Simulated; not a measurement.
Species: H$_{3}$ClSi, SMILES `[SiH3]Cl` (charge 0, multiplicity 1).

Question: Give a relaxed geometry from B3LYP-D3(BJ)/def2-TZVP.

Answer: Chlorosilane has a single conformer, of C$_{3v}$ symmetry; this is the end point of the relaxation.
Z-matrix (Å, degrees):
```
Si
H 1 1.4759
H 1 1.4759 2 110.45
H 1 1.4759 2 110.45 3 122.47
Cl 1 2.0666 2 108.48 3 -118.77
```
